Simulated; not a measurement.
Th III, configuration [Rn] 5f2 (not the ground configuration).

Method: Dirac Kohn-Sham, PBE, spin-unpolarised, spherical densities, finite nucleus; open shells are shared between the two j in proportion to 2j + 1; Fermi nuclear charge, rms radius 5.7848 fm; computed with a radial shooting solver on a logarithmic mesh with Libxc functionals.

Energy parts (Ry):
total: -53042.8205
kinetic: 64140.7609
electron-nucleus: -136089.3896
Hartree: 19824.6554
exchange-correlation: -918.8472

Orbitals (lengths in bohr, moments of r in powers of bohr; <r^-3> diverges for s and p1/2):
orbital      occ.  eigenvalue (Ry)       <r^4>      <r^2>   <1/r>  <r^-3>  small-component weight
1s1/2           2        -8060.563   2.205e-07  0.0002787   117.8       -                1.21e-01
2s1/2           2        -1493.489  0.00003025   0.004121   29.66       -                2.84e-02
2p1/2           2        -1440.432  0.00001738   0.002849   29.63       -                2.85e-02
2p3/2           4        -1188.137  0.00003171   0.004017   22.22   32620                2.43e-02
3s1/2           2        -374.4612    0.001078    0.02664   10.82       -                9.71e-03
3p1/2           2        -350.0575   0.0009164    0.02397   10.73       -                9.67e-03
3p3/2           4        -292.2745    0.001421    0.03013   8.776    8014                8.44e-03
3d3/2           4        -252.8189   0.0009055    0.02267   8.679    1423                8.33e-03
3d5/2           6        -240.9578    0.001028    0.02432   8.275    1109                8.02e-03
4s1/2           2        -94.35487     0.02218     0.1243   4.631       -                3.49e-03
4p1/2           2        -83.37818     0.02270     0.1243   4.524       -                3.39e-03
4p3/2           4        -68.48929     0.03397     0.1525   3.850    2085                2.92e-03
4d3/2           4        -50.78125     0.03627     0.1530   3.667   345.1                2.71e-03
4d5/2           6        -48.02650     0.04061     0.1621   3.526   261.9                2.59e-03
4f5/2           6        -24.79845     0.04573     0.1589   3.248   63.46                2.25e-03
4f7/2           8        -24.09634     0.04836     0.1636   3.194   59.56                2.20e-03
5s1/2           2        -21.00992      0.4199     0.5463   2.033       -                1.09e-03
5p1/2           2        -16.82772      0.5131     0.5982   1.921       -                9.96e-04
5p3/2           4        -13.42964      0.7781     0.7360   1.673   473.6                8.37e-04
5d3/2           4         -7.30402       1.414     0.9616   1.444   63.18                6.48e-04
5d5/2           6         -6.80889       1.608      1.024   1.391   47.25                6.13e-04
6s1/2           2         -3.89901       10.90      2.753  0.8429       -                2.52e-04
6p1/2           2         -2.73973       18.22      3.505  0.7405       -                1.98e-04
6p3/2           4         -2.21217       30.01      4.491  0.6417   70.95                1.54e-04
7s1/2           0         -0.99904       349.3      15.70  0.3364       -                4.71e-05
6d3/2           0         -0.95362       155.6      9.822  0.4309   5.056                6.93e-05
6d5/2           0         -0.91464       178.7      10.55  0.4143   3.714                6.43e-05
5f5/2    0.857143         -0.83798       37.83      3.969  0.7763   3.780                2.11e-04
5f7/2     1.14286         -0.79922       44.27      4.275  0.7512   3.397                1.99e-04

The highest occupied level is 5f7/2 at -10.874 eV. The configuration is held as typed, so some empty levels lie below it. Summed over all electrons, <r^2> = 59.43 bohr^2, which gives a Langevin (diamagnetic) susceptibility term of -47.1 x 10^-6 cm^3/mol. The electron density at the nucleus is 5.216e+06 e/bohr^3.

Cost: the calculation behind this took 0.26 s of wall time on one thread (processor not recorded).
